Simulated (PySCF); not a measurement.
One conformer, in vacuum, fast rotation and ring inversion assumed for equivalent nuclei, non-relativistic. Geometry from GFN2-xTB; σ from GIAO-PBE0/pcSseg-1; PySCF.

References, each an isolated molecule treated in the same way: 1H and 13C against TMS. Shifts are as computed. Against solution values, carbons near 30 ppm lie about +3 ppm off and those near 130 ppm about +5 ppm. Of 1211 compounds with measured shifts, 218 miss one by over three times the rms of a fit or turn the order of signals round; such compounds aren't used in these exercises.

(1) Order these molecules by the shift of their most shielded carbon, lowest δ first.
A. C#CCP(C)(C)=O
B. C[Si](F)(F)Cl
C. COc1cc(F)cc[n+]1[O-]

(2) Order these molecules by the shift of their most shielded carbon-bound hydrogen, lowest δ first.
A. C#C[Si@@H]1CC[C@H]1C(F)(F)F
B. COc1cc(F)cc[n+]1[O-]
C. C[Si](F)(F)Cl

(3) How many 13C and 1H signals does each give (equivalence by symmetry and fast rotation, but not about amide C–N or C=N bonds)? `COc1cc(F)cc[n+]1[O-]`, `C[Si](F)(F)Cl`, `C#CCP(C)(C)=O`, `C#C[Si@@H]1CC[C@H]1C(F)(F)F`

Results:

(1) B (0.5 ppm, methyl carbon bonded to Si), A (17.8 ppm, methyl carbon bonded to P), C (61.9 ppm, methyl carbon bonded to O).

(2) C (0.58 ppm, hydrogen on a methyl carbon bonded to Si), A (1.59 ppm, hydrogen on an sp3 CH2 bonded to Si), B (4.89 ppm, hydrogen on a methyl carbon bonded to O).

(3) COc1cc(F)cc[n+]1[O-]: 6 C, 4 H; C[Si](F)(F)Cl: 1 C, 1 H; C#CCP(C)(C)=O: 4 C, 3 H; C#C[Si@@H]1CC[C@H]1C(F)(F)F: 6 C, 7 H.

Run times: 4 timed runs behind this (PBE0/pcSseg-1 NMR shielding; inputs of 8 to 17 atoms) took 14 to 91 s of wall time each, on one thread of Arm Neoverse N1 (where recorded). Some hosts were shared, so the times are rough.
